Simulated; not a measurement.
System: BPH3 (charge -1, singlet). 
Structure (B3LYP-D3(BJ)/def2-TZVP minimum search):
SMILES: [BH-]P
```xyz
5

B     -0.4366    -0.7697    -1.1062
H      0.3490    -1.7016    -1.1904
P      0.1375     0.3107     0.2871
H     -0.9201     1.0489     0.8672
H      0.6912    -0.1591     1.5470
```
Charge -1, spin multiplicity 1.

Basis-set convergence of Hartree-Fock and CCSD correlation energies (hartree) with the program. Correlated levels leave the core frozen; radicals and triplets are spin-unrestricted; no spin-orbit term is included. No relativistic terms. This anion needs diffuse functions, which these sets lack.

| basis | functions | E(HF) | E(corr, CCSD) |
|---|---|---|---|
| cc-pV(D+d)Z | 52 | -367.05856 | -0.25985 |
| cc-pV(T+d)Z | 111 | -367.08351 | -0.31290 |
| cc-pV(Q+d)Z | 209 | ___ | ___ |

Q: Complete the blanks.

A: 
- cc-pV(Q+d)Z, E(HF): -367.09160
- cc-pV(Q+d)Z, E(corr, CCSD): -0.32850
